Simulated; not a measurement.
All-electron atom: K18+ in 1s1.

Calculated with a radial shooting solver on a logarithmic mesh with Libxc functionals: non-relativistic Kohn-Sham, LDA (Slater exchange, Perdew-Wang correlation), spin-unpolarised, spherical densities, point nucleus; without spin polarisation the odd electron is poorly described.

Energy parts (eV):
total: -4863.333
kinetic: 4861.022
electron-nucleus: -9772.514
Hartree: 160.581
exchange-correlation: -112.422

Orbitals (lengths in bohr, moments of r in powers of bohr):
| orbital | occ. | eigenvalue (eV) | <r^4> |
|---|---|---|---|
| 1s | 1 | -4739.455 | 0.0001783 |
| 2s | 0 | -1142.679 | 0.02421 |
| 2p | 0 | -1132.247 | 0.01451 |

The highest occupied level is 1s at -4739.5 eV. Summed over all electrons, <r^2> = 0.008430 bohr^2, which gives a Langevin (diamagnetic) susceptibility term of -0.00668 x 10^-6 cm^3/mol. The density falls to 0.001 e/bohr^3 at r = 0.39 bohr.

The run behind this needed 0.02 s on one thread (processor not recorded).
